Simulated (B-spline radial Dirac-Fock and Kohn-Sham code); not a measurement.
**How the binding energies of Es⁸³⁺ add up**

System: einsteinium as Es⁸³⁺, [Ne] 3s2 3p4; nuclear rms radius 5.8505 fm (A = 252).

Input of the calculation (task.json; shells as n, l, electrons):

```json
{"items": [{
  "Z": 99,
  "q": 83,
  "cfg": [[1, 0, 2], [2, 0, 2], [2, 1, 6], [3, 0, 2], [3, 1, 4]],
  "A": 252,
  "rrms": 5.8505,
  "do": ["binding"]
}]}
```

Command: `python xray_run.py task.json out`

Model: Dirac-Fock energy differences between relaxed states, corrected for Breit and QED terms. Program: a radial atomic solver. No correlation. Energies are counted from the vacuum level. Subshells whose hole state is unreliable or did not converge are left out.

All terms are in eV, carry their sign (relaxation lowers the binding energy) and add up to the binding energy; ⟨r⟩ is the mean radius of the orbital in the initial state.

```csv
subshell,−ε (Koopmans),relaxation,Gaunt,retardation,self-energy,vacuum polarisation,binding energy,⟨r⟩ (bohr)
1s,147551.2,-40.98,-680.13,64.13,-464.60,129.88,146559.5,0.012
2s,34761.4,-8.18,-84.70,6.41,-81.98,22.34,34615.3,0.050
2p1/2,33920.7,-11.55,-138.12,9.93,-11.09,3.55,33773.4,0.040
3s,13792.8,-0.94,-21.83,2.34,-21.90,5.99,13756.5,0.124
3p,12461.9,-0.96,-25.55,5.12,-3.29,0.28,12437.5,0.132
```

For the deepest level, K (1s), the Breit terms make up -0.420 % of the binding energy, QED -0.228 % and orbital relaxation -0.028 %.

Going to the tabulated ground configuration of the next ion removes an electron from M2,3 (3p), computed at 12437.5 eV. NIST lists 11930 ± 190 eV as the ionisation energy of this species (theoretical), -507.49 eV from the computed value. Where a p, d or f shell is open in either ion the computed value averages over both j values and all terms, while the table refers to the lowest levels; that difference holds spin-orbit splitting (largest in heavy or highly charged ions), term energies where several electrons share open shells, and correlation, and it can reach 10 % or more.
